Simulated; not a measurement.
Values are calculated unless marked as measured or tabulated.
Question: These are the eigenvalues of the occupied orbitals of an atom or ion with whole-number occupations (Ry). Code: a radial shooting solver on a logarithmic mesh with Libxc functionals. Model: scalar-relativistic Kohn-Sham, SCAN, spin-polarised, spherical densities, finite nucleus; meta-GGA in the generalised Kohn-Sham scheme; Fermi nuclear charge, rms radius of each element as measured or else 0.836 A^(1/3) + 0.57 fm.

| orbital | eigenvalue |
|---|---|
| 1s down | -9971.825 |
| 1s up | -9971.824 |
| 2s up | -1916.850 |
| 2s down | -1916.846 |
| 2p up | -1555.310 |
| 2p down | -1555.306 |
| 3s up | -497.5227 |
| 3s down | -497.4675 |
| 3p up | -398.2960 |
| 3p down | -398.2320 |
| 3d up | -320.1171 |
| 3d down | -320.0589 |
| 4s up | -134.5453 |
| 4s down | -134.4995 |
| 4p up | -102.1153 |
| 4p down | -102.0750 |
| 4d up | -72.20914 |
| 4d down | -72.15938 |
| 4f up | -41.69477 |
| 4f down | -41.61506 |
| 5s up | -33.45921 |
| 5s down | -33.23711 |
| 5p up | -23.18387 |
| 5p down | -22.90480 |
| 5d up | -13.02229 |
| 5d down | -12.70579 |
| 6s up | -7.40249 |
| 6s down | -7.29722 |
| 6p up | -4.88908 |
| 6p down | -4.78442 |
| 5f up | -3.71810 |
| 5f down | -3.39357 |

Which element is it, and in what charge state? The configuration may be excited. Open shells, if any, are filled with parallel spins first.

Answer: Z = 98, californium, charge +4: Cf4+ in [Rn] 5f8. The list shows which subshells hold electrons but not how many an open one holds; the 1s level, -4985.9 hartree, gives Z - s = 99.9 by -(Z - s)^2/2, which with screening and relativity narrows Z to a few neighbours, and the depths of the outer levels then fix element, charge and occupations together.

Cost: the run behind this took 0.47 s on one thread (processor not recorded).
